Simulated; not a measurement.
C₁₂H₂₀O₄Ti⁺, that is cis-TiMe2(acac)2 with one electron fewer. Total charge 1; doublet. Geometry PBE-D4/def2-SVP, that of the neutral singlet; atoms count from 1.

```xyz
37

Ti    0.8537   -0.9526   -0.4186
C     0.3396   -1.6003   -2.3534
H     1.3007   -1.8850   -2.8339
H    -0.1755   -0.8345   -2.9625
H    -0.3085   -2.4959   -2.2386
C     2.5954   -2.0679   -0.1059
H     3.4175   -1.7197   -0.7660
H     2.3926   -3.1420   -0.3081
H     2.9115   -1.9623    0.9552
O    -1.1089    0.1477   -0.7380
C    -2.1893   -0.0063   -0.1150
C    -3.3416    0.9213   -0.4490
C    -2.4084   -1.0290    0.8749
C    -1.4741   -2.0139    1.1806
C    -1.7702   -3.1115    2.1679
O    -0.2903   -2.0689    0.6383
H    -3.9128    1.2113    0.4551
H    -2.9578    1.8205   -0.9649
H    -4.0485    0.4028   -1.1314
H    -3.3880   -1.0726    1.3705
H    -2.7860   -3.0346    2.5966
H    -1.0215   -3.0818    2.9865
H    -1.6542   -4.0968    1.6710
O     1.7141    0.5905   -1.3651
C     1.6817    1.8607   -1.1869
C     2.2267    2.6963   -2.3170
C     1.2157    2.4629    0.0006
C     0.8658    1.6866    1.1265
C     0.5965    2.3344    2.4620
O     0.7880    0.4084    1.0963
H     2.2288    3.7778   -2.0897
H     3.2575    2.3640   -2.5563
H     1.6178    2.5126   -3.2263
H     1.2524    3.5560    0.0940
H     0.6298    3.4383    2.4165
H     1.3451    1.9786    3.2001
H    -0.3952    2.0051    2.8340
```

Single mean-field runs in def2-TZVP are fitted with def2-universal-jkfit.

Q: Estimate the Mulliken populations of the heavy atoms from the PBE0/def2-TZVP orbitals of the program.

A: 
| atom | charge (e) | spin (α − β) | d electrons |
| --- | --- | --- | --- |
| Ti1 | 0.80 | -0.02 | 2.14 |
| C2 | -0.46 | 0.47 | – |
| C6 | -0.58 | 0.19 | – |
| O10 | -0.34 | 0.11 | – |
| C11 | 0.39 | -0.04 | – |
| C12 | -0.39 | 0.01 | – |
| C13 | -0.37 | 0.15 | – |
| C14 | 0.40 | 0.00 | – |
| C15 | -0.38 | 0.00 | – |
| O16 | -0.39 | 0.06 | – |
| O24 | -0.38 | 0.03 | – |
| C25 | 0.44 | 0.00 | – |
| C26 | -0.39 | 0.00 | – |
| C27 | -0.44 | 0.01 | – |
| C28 | 0.43 | 0.00 | – |
| C29 | -0.38 | 0.01 | – |
| O30 | -0.40 | 0.03 | – |
Mulliken values and Mayer orders depend strongly on the basis.

Q: Where does the spin sit?

A: Summed by element: Ti -0.02, C 0.81, H -0.01, O 0.23, of 1 unpaired in all. Largest on single atoms: C2 0.47, C6 0.19, C13 0.15.

Q: And the Mayer bond orders between bonded heavy atoms (over 0.3)?

A: Ti1–C2 0.67 (2.10 Å); Ti1–C6 0.97 (2.09 Å); Ti1–O10 0.44 (2.27 Å); Ti1–O16 0.83 (1.92 Å); Ti1–O24 0.77 (2.00 Å); Ti1–O30 0.70 (2.04 Å); O10–C11 1.50 (1.26 Å); C11–C12 0.99 (1.52 Å); C11–C13 1.22 (1.44 Å); C13–C14 1.45 (1.39 Å); C14–C15 0.99 (1.51 Å); C14–O16 1.21 (1.30 Å); O24–C25 1.25 (1.28 Å); C25–C26 0.98 (1.51 Å); C25–C27 1.41 (1.41 Å); C27–C28 1.39 (1.41 Å); C28–C29 0.98 (1.51 Å); C28–O30 1.27 (1.28 Å).
